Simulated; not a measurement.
Computed with an electronic-structure code on PBE0-D4/def2-TZVP structures; ΔE is electronic, products minus reactants. CCSD(T)/CBS is the MP2 limit (def2-TZVPP, def2-QZVPP) plus CCSD(T) − MP2 in def2-TZVPP, frozen cores. DFT in def2-TZVPP. def2 core potentials past Kr. For Se, Sn outer-core shells are correlated without core-valence functions, which leaves a few kJ/mol of doubt a bond. Scalar relativity is left out up to krypton.

`C#C[CH](Cl)[SnH3]` + `C[SeH]` → `C[Se][SnH3]` + `C#CCCl`  (ligand exchange at the Sn–C bond)

`C#C[CH](Cl)[SnH3]`:

```xyz
10

C    -1.195   -1.234    1.745
C    -0.548   -0.356    1.239
C     0.209    0.660    0.572
Cl    1.863    0.829    1.258
Sn    0.393    0.197   -1.554
H    -1.767   -2.004    2.206
H    -0.264    1.636    0.681
H     1.214   -1.287   -1.663
H     1.274    1.463   -2.278
H    -1.179    0.095   -2.207
```

`C[SeH]`:

Cartesian coordinates in Å:
```
C -0.092 0.241 0.481
Se -0.134 0.104 -1.462
H -0.670 -0.561 0.934
H -0.551 1.198 0.724
H 0.934 0.232 0.843
H 0.513 -1.213 -1.521
```

`C[Se][SnH3]`:

```xyz
9

C     1.630   -0.303   -0.412
Se    0.076    0.137   -1.523
Sn   -1.601    0.304    0.353
H     1.844    0.504    0.286
H     1.467   -1.238    0.121
H     2.468   -0.420   -1.097
H    -1.645   -1.180    1.199
H    -3.109    0.651   -0.357
H    -1.129    1.545    1.429
```

`C#CCCl`:

Cartesian coordinates in Å:
```
C -1.233 0.277 1.197
C -0.416 0.046 0.350
C 0.557 -0.246 -0.675
Cl 2.003 0.803 -0.555
H -1.956 0.485 1.950
H 0.908 -1.275 -0.599
H 0.137 -0.090 -1.668
```

| level | ΔE (eV) |
| --- | --- |
| r2SCAN-D4 | -0.95 |
| ωB97M-V | -0.94 |
| MP2/def2-TZVPP | -0.88 |
| SCS-MP2/def2-TZVPP | -0.90 |
| CCSD/def2-TZVPP | -0.91 |
| CCSD(T)/def2-TZVPP | -0.88 |
| SCS-MP2/def2-QZVPP | -0.94 |
| HF/CBS(def2) | -1.12 |

(1) What does CCSD(T)/CBS give? (Estimate.)

Largest T1 diagnostic among the species: 0.013.

Results:

(1) The calculation gave: -0.96 eV. The listed levels differ from it by 0.01, 0.02, 0.08, 0.06, 0.05, 0.08, 0.02, -0.16 eV.

The D4 term adds +0.04 eV with B3LYP and +0.02 eV with PBE0; it sums over pairs of atoms, weighted by their polarisabilities, and B3LYP, whose exchange is more repulsive, gets the larger term. From PBE to PBE0 (25 % exact exchange), in def2-TZVPP and without D4, ΔE moves by −0.04 eV. In def2-TZVPP, CCSD(T) changes the Hartree–Fock value by +0.23 eV (the triples alone add +0.03 eV) and MP2 changes it by +0.23 eV.

B3LYP here is the variant with VWN-RPA as its local correlation; programs differ in this.

CCSD(T)/CBS has its own doubt, a few kJ/mol and more with outer-core shells, so smaller differences from it don't rank the levels.

Wall-clock times of runs on species here (6 to 10 atoms): PBE0-D4/def2-TZVPP single point (4 runs), 1.2 to 2.9 s each; r2SCAN-D4/def2-TZVPP single point (4 runs), 1.9 to 4.7 s each; wB97M-V/def2-TZVPP single point (4 runs), 3.6 to 11 s each; PBE0-D4/def2-TZVP relaxation (4 runs), 9.5 to 35 s each; PBE0-D4/def2-TZVP vibrational analysis (3 runs), 43 s to 1.9 min each; CCSD(T)/def2-TZVPP single point (4 runs), 17 s to 3.1 min each. They ran on 2 to 4 threads of various Arm Neoverse and Intel Xeon processors (where recorded). Some hosts were shared with other jobs. The program was a development build.
